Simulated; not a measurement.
Gas-phase electronic energies from the program, PBE0-D4/def2-TZVP geometries. CCSD(T)/CBS is the MP2 limit (def2-TZVPP, def2-QZVPP) plus CCSD(T) − MP2 in def2-TZVPP, frozen cores. This one scheme is used for every species. DFT in def2-TZVPP. For Se outer-core shells are correlated without core-valence functions, which leaves a few kJ/mol of doubt a bond. Scalar relativity is left out up to krypton. Each species was taken in one conformer, which may not be the lowest.

`O=C(S)BF` + `O=C[SeH]` → `O=C[Se]C(=O)S` + `BF`  (substitution at a C–B bond)

```csv
level,ΔE (kJ/mol),difference from CCSD(T)/CBS
LDA (SPW92),23.0,2.4
B97M-V,26.8,6.2
r2SCANh-D4,21.5,0.9
BHLYP-D4,23.5,2.9
CAM-B3LYP-D4,25.4,4.8
PBE-QIDH,21.9,1.3
PBE0,26.3,5.7
r2SCAN0,25.1,4.5
CCSD(T)/def2-TZVPP,21.3,0.7
CCSD/CBS(def2),26.1,5.5
CCSD(T)/CBS,20.6,0
```

Largest T1 diagnostic among the species: 0.017.

From PBE to PBE0 (25 % exact exchange), in def2-TZVPP and without D4, ΔE moves by +3.8 kJ/mol. In def2-TZVPP, CCSD(T) changes the Hartree–Fock value by −17.8 kJ/mol (the triples alone add −5.5 kJ/mol) and MP2 changes it by −28.0 kJ/mol. Leaving LDA and LC-ωPBE aside and taking each functional with its dispersion term where it has one, the values, not all of them listed here, spread over 13.1 kJ/mol, from revPBE-D4 to B97M-V.

CCSD(T)/CBS has its own doubt, a few kJ/mol and more with outer-core shells, so smaller differences from it don't rank the levels.

Wall times of runs on species here (4 to 8 atoms): revPBE-D4/def2-TZVPP single point (4 runs), 0.3 to 2.6 s each; BHLYP-D4/def2-TZVPP single point (4 runs), 0.35 to 6 s each; B97M-V/def2-TZVPP single point (4 runs), 1.1 to 14 s each; PBE0-D4/def2-TZVP vibrational analysis (4 runs), 2.1 s to 3.6 min each. They ran on 2 to 4 threads of Arm Neoverse N1 or Arm Neoverse V1 (where recorded). Some hosts were shared, and the program was a development build.
